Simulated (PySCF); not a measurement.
## Polarisability and C₆ of Rn³⁺ (radon, charge +3)

[Xe] 4f14 5d10 6s2 6p3, high-spin 4S determinant. Calculation: PySCF 2.14, in ANO-RCC-VTZP; scalar relativity by spin-free X2C-1e. Coupled (time-dependent) response in atomic units; α is the mean over directions. The basis has no added diffuse functions, which lowers α and C₆.

```json
{"method": "TPSS", "mean α (bohr³)": "10.74", "C₆ (like pair)": "79.28", "S(−4)": "16.66"}
```

S(−4) is the Cauchy moment in α(ω) = α(0) + S(−4) ω² + …

α(iu) at TPSS:

| u (hartree) | α(iu) (bohr³) |
| --- | --- |
| 0 | 10.74 |
| 0.0500 | 10.70 |
| 0.100 | 10.58 |
| 0.200 | 10.12 |
| 0.300 | 9.449 |
| 0.500 | 7.865 |
| 0.750 | 6.064 |
| 1.00 | 4.728 |
| 1.50 | 3.115 |
| 2.00 | 2.245 |
| 3.00 | 1.359 |
| 5.00 | 0.6632 |

A single London oscillator, α(iu) = α/(1 + u²/ω²), gives C₆ = (3/4) ω α². Matching the computed C₆ needs ω = 4 × 79.28 / (3 × 10.74²) = 0.916 hartree.

For an ion, C₆ is the dispersion term alone; charge-induced terms of lower order in 1/R come first.

Spin-orbit coupling, which splits the p, d and f shells strongly at this Z, is absent. Spin-orbit coupling is strong in this species (close to jj coupling), so the high-spin LS determinant is a model state, not a physical level.
